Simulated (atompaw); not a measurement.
## Cutoff test, Ba (Z = 56), PAW (atompaw)

- Element: barium (Ba)
- Generator: atompaw 4.2.0.5
- Type: PAW
- Functional: PBEsol
- Relativity: scalar-relativistic
- Frozen core: [Kr] 4d10
- Valence charge: 10
- Reference configuration: 5s2 5p6 5d0 6s2 6p0
- Partial waves: 5s (bound): rc 1.85 bohr; 6s (bound): rc 3.00 bohr; 5p (bound): rc 3.00 bohr; 6p (bound, empty): rc 0.70 bohr; 5d (bound, empty): rc 3.00 bohr; 5d channel at 0.55 Ry: rc 3.00 bohr
- Local potential: bessel scheme, radius 2.10 bohr
- Core correction: smooth core density matched at 2.00 bohr
- Augmentation charge: besselshape compensation charge, radius 2.65 bohr; PAW radius 3.00 bohr; waves and projectors: custom polynom2 7 10 vanderbiltortho

The pseudo-atom Hamiltonian at the reference potential is diagonalised in spherical Bessel functions j_l(qr) that vanish at 20 bohr, with q² up to the cutoff. All-electron valence levels (Ry): 5s -2.4772, 6s -0.2386, 5p -1.3775, 6p -0.0904, 5d -0.1491.

Q: How do the lowest levels (Ry) of each channel move with the cutoff, and are there ghosts?

A:

```tsv
cutoff (Ry)	s #1	s #2	p #1	p #2	p #3	d #1	d #2	f #1	f #2	Σ f·Δε (mRy)
8	-2.4567	-0.2381	-1.4505	-1.3602	-0.0569	-0.1390	0.0429	0.0847	0.1879	145.5
12	-2.4715	-0.2383	-1.4896	-1.3733	-0.0579	-0.1472	0.0418	0.0847	0.1879	37.1
18	-2.4770	-0.2385	-1.4903	-1.3763	-0.0582	-0.1480	0.0417	0.0847	0.1879	7.6
30	-2.4771	-0.2386	-1.4906	-1.3772	-0.0583	-0.1488	0.0416	0.0847	0.1879	1.6
40	-2.4771	-0.2386	-1.4906	-1.3773	-0.0583	-0.1490	0.0416	0.0847	0.1879	0.9
50	-2.4772	-0.2386	-1.4906	-1.3774	-0.0583	-0.1490	0.0416	0.0847	0.1879	0.4
400	-2.4772	-0.2386	-1.4907	-1.3775	-0.0583	-0.1491	0.0416	0.0847	0.1879	0.0
```

Result: ghost state, extra bound levels that the all-electron valence spectrum of the same l lacks: p at -20.3 eV (a true bound ghost makes a file unfit for plane-wave use); 10 mRy is reached at 18 Ry and 1 mRy at 40 Ry.

The atompaw run behind this took 4.9 s of wall time on one thread (processor not recorded).
